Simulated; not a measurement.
Reactions of `C=C=C([SiH3])Cl`.

Computed with an electronic-structure code on PBE0-D4/def2-TZVP structures; ΔE is electronic, products minus reactants. CBS: MP2 limit from def2 TZ/QZ plus the TZ coupled-cluster correction, frozen cores. This one scheme is used for every species, atoms too. Functionals use def2-TZVPP. B3LYP here is the variant with VWN-RPA as its local correlation; programs differ in this. Open shells (•) are unrestricted, without spin–orbit coupling. Spin–orbit coupling would lower the free atoms: a little for C, Cl, Si. Elements past krypton have def2 core potentials. For Sn outer-core shells are correlated without core-valence functions, so the limit isn't a true one: a few kJ/mol of doubt a bond, and 10 to 20 or more in all where bonds break to atoms. Scalar relativity is left out up to krypton. One conformer a species, not always the lowest.

```json
{"reaction": "`C=C=C([SiH3])Cl` → `ClC1=CC[SiH2]1`", "r2SCAN-D4 (kJ/mol)": "-71", "ωB97M-V (kJ/mol)": "-77", "B3LYP-D4 (kJ/mol)": "-56", "PBE0-D4 (kJ/mol)": "-85"}
{"reaction": "`C=C=C([SiH3])Cl` → `[SiH3]C1=CC1Cl`", "r2SCAN-D4 (kJ/mol)": "51", "ωB97M-V (kJ/mol)": "47", "B3LYP-D4 (kJ/mol)": "62", "PBE0-D4 (kJ/mol)": "42"}
{"reaction": "`C=C=C([SiH3])Cl` + `[OH][SnH3]` → `[SiH3][O][SnH3]` + `C=C=CCl`", "r2SCAN-D4 (kJ/mol)": "-89", "ωB97M-V (kJ/mol)": "-92", "B3LYP-D4 (kJ/mol)": "-92", "PBE0-D4 (kJ/mol)": "-84"}
{"reaction": "`C=C=C([SiH3])Cl` + `C[O][Zn][OH]` → `C[O][Zn][O][SiH3]` + `C=C=CCl`", "r2SCAN-D4 (kJ/mol)": "-90", "ωB97M-V (kJ/mol)": "-93", "B3LYP-D4 (kJ/mol)": "-92", "PBE0-D4 (kJ/mol)": "-86"}
{"reaction": "`C=C=C([SiH3])Cl` → 3 C• + Cl• + 5 H• + Si•", "r2SCAN-D4 (kJ/mol)": "3763", "ωB97M-V (kJ/mol)": "3751", "B3LYP-D4 (kJ/mol)": "3746", "PBE0-D4 (kJ/mol)": "3768"}
```

Task: Give the CCSD(T)/CBS values in the same order. (An estimate is asked.)

Result: The calculation gave: -77, 48, -93, -94, 3731 kJ/mol.

Largest T1 diagnostic: 0.017, for `C[O][Zn][OH]`.

Wall-clock times of runs on species here (6 to 11 atoms): PBE0-D4/def2-TZVPP single point (8 runs), 0.8 to 2.7 s each on 2 to 4 threads, plus one NVIDIA H100 GPU for one of the runs; PBE0-D4/def2-TZVP vibrational analysis (6 runs), 21 s to 1.9 min each on 2 to 4 threads, plus one NVIDIA H100 GPU for one of the runs. They ran on various AMD EPYC, Arm Neoverse and Intel Xeon processors (where recorded). Some hosts and some GPUs were shared, so the times are rough. The program was a development build.
